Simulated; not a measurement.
Basis-set extrapolation for C2H5AlS, SMILES `[CH2]1[AlH][CH2]S1` (PBE0-D4/def2-TZVP geometry, frozen core). Multiplicity 1, RHF reference.

```tsv
	def2-TZVPP	def2-QZVPP
HF	-718.117363	-718.139345
MP2 correlation	-0.592775	-0.635892
CCSD(T) correlation	-0.664027	not run
```

Energies in hartree. Use E(X) = E(∞) + A·exp(−7.88·√X) for Hartree–Fock and E(X) = E(∞) + B·X^(−2.97) for correlation, with X = 3 and 4, and add CCSD(T) minus MP2 of the smaller set to the MP2 limit.

Problem. What is the CCSD(T) energy at the basis-set limit?

Solution. HF limit: -718.139345 + (-0.021982) × 0.13774 = -718.14237. MP2 limit: -0.635892 + (-0.043117) × 0.74074 = -0.66783. Higher-order term: -0.664027 − (-0.592775) = -0.07125. Total: -718.88145 hartree, 262.7 kJ/mol below CCSD(T)/def2-TZVPP.

Wall times of runs on this molecule (9 atoms): PBE0-D4/def2-TZVPP single point, 4.3 s; PBE0-D4/def2-TZVP vibrational analysis, 2.7 min. They ran on 2 threads of Arm Neoverse V1. The hosts were shared, and the program was a development build.
